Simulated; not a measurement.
Ionisation ladder of neon, from Ne to Ne9+. Each ion is in the ground configuration listed by NIST, and IE = E(next ion) - E(this ion), with E = 0 for the bare nucleus. Calculated with a radial shooting solver on a logarithmic mesh with Libxc functionals: scalar-relativistic Kohn-Sham, PBE, spin-unpolarised, spherical densities, point nucleus.

\begin{tabular}{lrrrrrrrr}
species & configuration & IE, Delta-SCF (eV) & -e(HOMO) (eV) & HOMO & <r> HOMO (bohr) & IE, NIST (eV) & kind & error (eV) \\ \hline
Ne & [Ne] & 22.475 & 13.334 & 2p & 0.982 & 21.565 & exp. & +0.911 \\
Ne+ & [He] 2s2 2p5 & 43.268 & 32.275 & 2p & 0.883 & 40.963 & exp. & +2.305 \\
Ne2+ & [He] 2s2 2p4 & 67.430 & 54.823 & 2p & 0.812 & 63.423 & exp. & +4.007 \\
Ne3+ & [He] 2s2 2p3 & 94.629 & 80.549 & 2p & 0.754 & 97.190 & semi-emp. & -2.561 \\
Ne4+ & [He] 2s2 2p2 & 124.61 & 109.18 & 2p & 0.707 & 126.25 & exp. & -1.6 \\
Ne5+ & [He] 2s2 2p1 & 157.12 & 140.47 & 2p & 0.667 & 157.93 & exp. & -0.8 \\
Ne6+ & [He] 2s2 & 207.75 & 192.47 & 2s & 0.708 & 207.27 & exp. & +0.5 \\
Ne7+ & [He] 2s1 & 237.81 & 223.00 & 2s & 0.688 & 239.10 & semi-emp. & -1.3 \\
Ne8+ & [He] & 1208.6 & 1136.1 & 1s & 0.156 & 1195.8 & theory & +12.7 \\
Ne9+ & 1s1 & 1347.0 & 1280.8 & 1s & 0.151 & 1362.2 & theory & -15.2 \\
\end{tabular}

Reference values: NIST Atomic Spectra Database (exp. = measured, semi-emp. = semi-empirical, theory = theoretical value adopted there). The ionisation energy per charge of the ion left behind rises most, in proportion, at Ne8+ ([He]), from 29.726 to 134.28 eV. Against the entries that are not theoretical the mean signed error is +1.4 % and the largest +6.3 %. Spin polarisation and multiplet splitting are left out, so open shells lie too high by an amount that depends on their filling.

Beside tabulated values, note that spin-unpolarised runs miss the spin-polarisation part of the exchange energy of open shells.

Run times: 10 timed runs behind this took 0.03 to 0.05 s of wall time each (median 0.04 s), on one thread (processor not recorded).
